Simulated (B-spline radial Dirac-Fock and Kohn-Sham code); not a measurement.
These are calculated numbers from a radial finite-basis atomic code; the model is relaxed Dirac-Fock hole states (ΔSCF) with Breit and QED corrections and a finite nucleus. Free neutral atoms.

Q: Order these X-ray lines by photon energy, lowest first.
A. Ho Lα1
B. Pm Lγ3
C. Cs Lβ15
D. Rn Lℓ
E. Ba Lβ2
F. Pt Lℓ

A: C (4934.6 eV), E (5158.3 eV), A (6718.5 eV), B (7186.3 eV), F (8259.5 eV), D (10128.1 eV).
